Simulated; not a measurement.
Correlation energies from several functionals, in hartree. Species: Al3+ [Ne]; Ir4+ [Xe] 4f14 5d5; Bi [Hg] 6p3; Og [Rn] 5f14 6d10 7s2 7p6. Calculated with a radial shooting solver on a logarithmic mesh with Libxc functionals: non-relativistic Kohn-Sham, exchange-only PBE, spin-polarised, spherical densities, point nucleus. Every spin shell is full or empty, so the densities are truly spherical. Functionals are evaluated on that one density, not self-consistently.

functional      Al3+     Ir4+       Bi       Og
PW92        -0.84846  -7.7140  -8.6246  -12.883
VWN5        -0.85284  -7.7466  -8.6599  -12.931
PZ          -0.84560  -7.7136  -8.6309  -12.904
Wigner      -0.53204  -3.8758  -4.4144  -6.4035
Chachiyo    -0.83338  -7.6262  -8.5303  -12.758
PBEsol      -0.45037  -5.0422  -5.6938  -8.7193
LYP         -0.42120  -3.9832  -4.4745  -6.5790
PW91        -0.42299  -4.8390  -5.4571  -8.3862
AM05        -0.76551  -7.2703  -8.1333  -12.232
OP (B88)    -0.42388  -3.9037  -4.3832  -6.4952
revTPSS     -0.39465  -4.5330  -5.1274  -7.9033
SCAN        -0.37203  -4.5291  -5.1200  -7.9046
r2SCAN      -0.37532  -4.5439  -5.1377  -7.9088
Tao-Mo      -0.34591  -4.3990  -4.9729  -7.7178

Run times: 4 timed runs behind this took 0.08 to 0.34 s of wall time each, on one thread (processor not recorded).
